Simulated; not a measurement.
Gas-phase electronic energies from the program, PBE0-D4/def2-TZVP geometries. CCSD(T)/CBS adds triple-zeta CCSD(T) − MP2 to the extrapolated MP2 energy (def2 sets, frozen cores). DFT in def2-TZVPP. Each species was taken in one conformer, which may not be the lowest.

Reaction (ligand exchange at the Al–C bond): `B[C]1([AlH2])CC1` + `NC(O)=S` → `NC(=S)[O][AlH2]` + `BC1CC1`

`B[C]1([AlH2])CC1`:

Z-matrix (Å, degrees):
```
C
Al 1 1.934
C 1 1.570 2 115.1
B 1 1.525 2 122.8 3 135.5
C 1 1.536 2 118.1 3 -63.3
H 2 1.594 1 117.4 3 38.9
H 2 1.587 1 122.0 3 -140.9
H 3 1.084 1 116.9 2 142.5
H 3 1.085 1 116.6 2 2.1
H 4 1.205 1 119.5 2 173.6
H 4 1.200 1 122.2 2 -8.7
H 5 1.085 1 116.9 2 -6.7
H 5 1.084 1 116.5 2 -147.6
```

`NC(O)=S`:

```xyz
7

N    -0.291    0.922    0.393
C    -0.093   -0.320   -0.054
O     1.120   -0.448   -0.602
S    -1.176   -1.558    0.040
H    -1.166    1.148    0.826
H     0.425    1.622    0.295
H     1.182   -1.366   -0.897
```

`NC(=S)[O][AlH2]`:

Z-matrix (Å, degrees):
```
N
C 1 1.348
H 1 1.006 2 122.0
H 1 1.003 2 118.2 3 -179.8
S 2 1.642 1 123.0 3 179.9
O 2 1.327 1 114.5 3 -0.2
Al 6 1.706 2 142.0 1 0.3
H 7 1.568 6 116.8 2 180.0
H 7 1.583 6 116.2 2 -0.0
```

`BC1CC1`:

Cartesian coordinates in Å:
```
B -0.102 -0.423 1.548
C -0.596 0.025 0.185
C 0.342 0.905 -0.650
C 0.147 -0.493 -1.050
H 1.072 -0.635 1.694
H -0.838 -0.570 2.481
H -1.650 0.221 0.019
H 1.285 1.190 -0.200
H -0.139 1.683 -1.229
H -0.471 -0.704 -1.914
H 0.951 -1.199 -0.884
```

```csv
level,ΔE (kJ/mol)
PBE0-D4,-100.7
ωB97M-V,-105.5
B2PLYP,-114.0
MP2/CBS(def2),-104.9
```

(1) What does CCSD(T)/CBS give? (An estimate is asked.)

Largest T1 diagnostic among the species: 0.017.

Results:

(1) The calculation gave: -107.1 kJ/mol. The listed levels differ from it by 6.4, 1.6, -6.9, 2.2 kJ/mol.

In def2-TZVPP, CCSD(T) changes the Hartree–Fock value by +18.5 kJ/mol (the triples alone add +3.4 kJ/mol) and MP2 changes it by +20.6 kJ/mol.

CCSD(T)/CBS has its own doubt, a few kJ/mol and more with outer-core shells, so smaller differences from it don't rank the levels.

Wall-clock times of runs on species here (7 to 13 atoms): PBE0-D4/def2-TZVPP single point (4 runs), 2 to 3.2 s each on 2 to 4 threads; B97M-V/def2-TZVPP single point (2 runs), 7.5 to 12 s each on 2 threads; wB97M-V/def2-TZVPP single point (4 runs), 8 to 13 s each on 2 to 4 threads; PBE0-D4/def2-TZVP relaxation (4 runs), 23 to 59 s each on 2 to 4 threads; CCSD(T)/def2-TZVPP single point (4 runs), 47 s to 2.6 min each on 2 to 4 threads; PBE0-D4/def2-TZVP vibrational analysis (2 runs), 78 s to 2.6 min each on 2 threads. They ran on Arm Neoverse V1 or Arm Neoverse V2. The hosts were shared with other jobs. The program was a development build.
